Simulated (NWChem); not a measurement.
```csv
,SMILES,formula,geometry optimised at
A,C[O][Be][Br],CH3BeBrO,PBE0/def2-SVP
B,[OH][Ga]([F])[Br],GaHOBrF,PBE0/def2-SVP
C,OB(F)Br,BHOBrF,PBE0/def2-SVP
D,C[O][Be][F],CH3BeFO,PBE0/def2-SVP
```

Q: Rank by static isotropic polarisability, lowest first, as NWChem gives it at B3LYP/def2-SVPD. Flexible species stand in one conformer each, which need not be the lowest.

A: D (30.9 bohr³), C (40.2 bohr³), B (51.4 bohr³), A (54.2 bohr³)
